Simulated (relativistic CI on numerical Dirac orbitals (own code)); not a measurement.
# Energy levels of Ra

Calculated at this level of theory: Dirac-Coulomb-Breit CI, separate exchange-only KLI orbitals for each configuration, QED by a radiative potential, valence Slater integrals scaled by 0.85, P86 correlation energy added to each configuration (own radial code, finite nucleus).

Configuration list (outside the closed core [Rn]): 7s2, 7s 7p, 7s 6d, 7s 8s, 6d 7p, 7s 8p, 6d2, 7p2, 7s 7d, 7s 9s, 7s 5f, 7s 9p, 7s 8d, 7s 6f, 7s 5g, 7s 9d. Levels of other configurations are missing.

```
No.  Configuration  Term  J  E (eV)    %  Landé g  jj configuration (%)
  1            7s2    1S  0  0.0000   95                    closed (95)
  2          7s 7p   3P°  0  1.4468   98                  7s 7p1/2 (98)
  3          7s 7p   3P°  1  1.5599   95    1.485         7s 7p1/2 (78)
  4          7s 6d    3D  1  1.7689  100    0.499        7s 6d3/2 (100)
  5          7s 6d    3D  2  1.7804  100    1.166         7s 6d3/2 (65)
  6          7s 6d    3D  3  1.8001  100    1.334        7s 6d5/2 (100)
  7          7s 7p   3P°  2  1.8366   98    1.501         7s 7p3/2 (98)
  8          7s 6d    1D  2  2.1305   87    1.002         7s 6d5/2 (57)
  9          7s 7p   1P°  1  2.4196   78    1.013         7s 7p3/2 (67)
 10          7s 8s    3S  1  3.2882   99    1.999            7s 8s (99)
 11          7s 8s    1S  0  3.3884   85                     7s 8s (85)
 12          6d 7p   3F°  2  3.4385   77    0.745      6d3/2 7p1/2 (98)
 13          6d 7p   3F°  3  3.6209   96    1.089      6d5/2 7p1/2 (56)
 14            7p2    3P  0  3.6240   44                   7p1/2^2 (42)
 15          6d 7p   1D°  2  3.6991   72    0.970      6d5/2 7p1/2 (38)
 16            6d2    1D  2  3.7455   43    1.086          6d3/2^2 (34)
 17            6d2    3P  1  3.7489   59    1.502      6d3/2 6d5/2 (59)
 18            6d2    3F  2  3.7633   96    0.689          6d3/2^2 (51)
 19            6d2    3F  3  3.7748  100    1.084     6d3/2 6d5/2 (100)
 20            6d2    3F  4  3.8069  100    1.250          6d5/2^2 (78)
 21          6d 7p   3F°  4  3.8078   98    1.251      6d5/2 7p3/2 (98)
 22          7s 8p   3P°  1  3.8269   62    1.320         7s 8p1/2 (83)
 23          7s 8p   3P°  0  3.8301   94                  7s 8p1/2 (94)
 24          7s 8p   3P°  2  3.8919   84    1.472         7s 8p3/2 (84)
 25            6d2    3P  2  3.8925   52    1.367          6d5/2^2 (46)
 26          7s 8p   1P°  1  3.9050   35    1.012         7s 8p3/2 (64)
 27          7s 7d    3D  1  3.9622  100    0.501        7s 7d3/2 (100)
 28          7s 7d    3D  2  3.9708   97    1.172         7s 7d3/2 (67)
 29          7s 7d    3D  3  3.9869  100    1.334        7s 7d5/2 (100)
 30          6d 7p   3D°  1  3.9914   63    0.692      6d3/2 7p3/2 (28)
 31          6d 7p   3D°  2  3.9946   88    1.190      6d3/2 7p3/2 (53)
 32          7s 7d    1D  2  4.0715   68    1.021         7s 7d5/2 (53)
 33          6d 7p   3D°  3  4.0879   95    1.318      6d5/2 7p3/2 (61)
 34          7s 9s    1S  0  4.1202   31                   6d5/2^2 (43)
 35          6d 7p   3P°  2  4.1749   80    1.458      6d5/2 7p3/2 (60)
 36          6d 7p   3P°  0  4.1820   92               6d3/2 7p3/2 (92)
 37          6d 7p   3P°  1  4.1825   89    1.477      6d3/2 7p3/2 (56)
 38          7s 5f   1F°  3  4.2554   75    1.008         7s 5f7/2 (46)
 39          7s 9s    3S  1  4.2834  100    2.001           7s 9s (100)
 40            6d2    1G  4  4.3173  100    1.000      6d3/2 6d5/2 (78)
 41          7s 5f   3F°  4  4.3595   99    1.251         7s 5f7/2 (99)
 42          7s 5f   3F°  3  4.3618   99    1.083         7s 5f5/2 (60)
 43          7s 5f   3F°  2  4.3636   99    0.666         7s 5f5/2 (99)
 44          7s 9s    1S  0  4.4467   65                     7s 9s (65)
 45          7s 9p   1P°  1  4.5088   67    1.136         7s 9p1/2 (79)
```

Energies count from the lowest computed level; ° marks odd parity. Filled j subshells are mostly left out of the jj labels.

The mean weight of the leading LS term, summed over parents, in these 45 levels is 83 %, and that of the leading jj configuration (from the same eigenvectors) 73 %.

For a near-neutral ion this model can misplace configurations by up to about 10,000 cm⁻¹ (more where the count of f electrons changes) and terms by 10 to 25 % of their spread. Rates follow the energies as ν³ (E1, M1) or ν⁵ (E2), so they and the lifetimes can be off by large factors. The fine structure of a lone outer electron comes out too small, for d and f at times inverted, and misplaced configurations move strength between like terms. 16 of the 16 excited levels that our extract of the measured tables holds in this range could be paired (the sources list more); they are missed by 792 cm⁻¹ on average and 1875 at most, and levels without a partner can miss by more.

LS names give the leading component of a level, which can be under half, so a name can repeat, a term be missing and a line seem to break the LS rules.

Run time: the run behind this took 4 s on one thread (processor not recorded).
